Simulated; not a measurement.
Input (MP2/def2-TZVP):

Input:
```yaml
crystal:
  periodic: [false, false, false]
  atoms:
    - {symbol: Y, position_ang: [-0.00000000, -0.00000000, -1.21210621]}
    - {symbol: Br, position_ang: [0.00000000, 0.00000000, 1.35063264]}
basis:
  gaussian:
    orbitals: def2-TZVP
magnetization: {spin_polarized: false}
correlation: {method: mp2, electrons: outside_noble_gas}
relax: {f_tol: 0.003, max_steps: 100}
```

End of the output:

```
integrals: 0.04 GiB planned
712 factors; integrals over basis functions are off by at most 2.9e-4 eV
mean field: 0.20 GiB planned
mean field evaluation 64: about -71031.3065 eV, gradient 7.2e-1 eV
mean field -71031.32570776 eV, -2610.3530729985 hartree, gradient 7.0e-6 eV, S^2 0.000000; 1 other end points of the search recorded, 0 dependent functions left out; unrestricted orbitals would lower it
18 core orbitals not correlated
reference -71031.32570776 eV, -2610.3530729985 hartree; 5, 5 occupied and 65, 65 virtual orbitals, 712 factors
densities: 0.15 GiB planned
second order -5.52184518 eV of doubles, -0.00000000 eV of singles
the calculation of the forces begins
Total energy: -71036.84755295 eV, -2610.5559970661 hartree
Atom 0 at     0.000000     0.000000    -1.227955 Å, force    -0.000000    -0.000000     0.000097 eV/Å
Atom 1 at    -0.000000    -0.000000     1.366481 Å, force     0.000000     0.000000    -0.000097 eV/Å
Dipole moment:    -0.000000     0.000000    -0.588684 e Å
Checks for a lower state left out: cluster_reference
```
